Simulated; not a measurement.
Reactions of CH4B2ClF, SMILES `CB(F)BCl`.

Gas-phase electronic energies from the program, PBE0-D4/def2-TZVP geometries. CCSD(T)/CBS adds triple-zeta CCSD(T) − MP2 to the extrapolated MP2 energy (def2 sets, frozen cores). This one scheme is used for every species. For Se outer-core shells are correlated without core-valence functions, which leaves a few kJ/mol of doubt a bond. Scalar relativity is left out up to krypton. Each species was taken in one conformer, which may not be the lowest.

| reaction | CCSD(T)/CBS(def2) (kJ/mol) |
| --- | --- |
| `CB(F)BCl` + BH₃ → `BB(C)BCl` + H–F | 125 |
| `CB(F)BCl` + `BNC` → `BN(C)B(C)F` + `BCl` | -117 |
| `CB(F)BCl` + `CCl` → `ClBCCl` + `CBF` | -30 |
| `CB(F)BCl` + `C=C(C)[SiH3]` → `C=C(C)B(C)F` + `[SiH3]BCl` | ? |
| `CB(F)BCl` + ethylene → `C=CB(C)BCl` + H–F | ? |
| `CB(F)BCl` + H₂ → `BB(C)F` + HCl | ? |
| `CB(F)BCl` + CH₄ → `CBB(C)F` + HCl | 98 |
| `CB(F)BCl` + `C[SeH]` → `C[Se]B(C)F` + `BCl` | -99 |
| `CB(F)BCl` + `C=N` → `CB(F)BC=N` + HCl | 93 |
| `CB(F)BCl` + SiH₄ → `CB([SiH3])BCl` + H–F | 143 |

Question: Fill in the missing values. (Best estimate.)

Answer: the program gave: `CB(F)BCl` + `C=C(C)[SiH3]` → `C=C(C)B(C)F` + `[SiH3]BCl`: -29.4 kJ/mol; `CB(F)BCl` + ethylene → `C=CB(C)BCl` + H–F: +113.2 kJ/mol; `CB(F)BCl` + H₂ → `BB(C)F` + HCl: +77.6 kJ/mol.

Largest T1 diagnostic: 0.015, for `CB(F)BC=N`.

Wall times of runs on species here (2 to 14 atoms): PBE0-D4/def2-TZVP relaxation (26 runs), 0.15 s to 5.4 min each; PBE0-D4/def2-TZVP vibrational analysis (22 runs), 0.15 s to 5.4 min each. They ran on 2 to 4 threads of various AMD EPYC, Arm Neoverse and Intel Xeon processors (where recorded). Some hosts were shared, and the program was a development build.
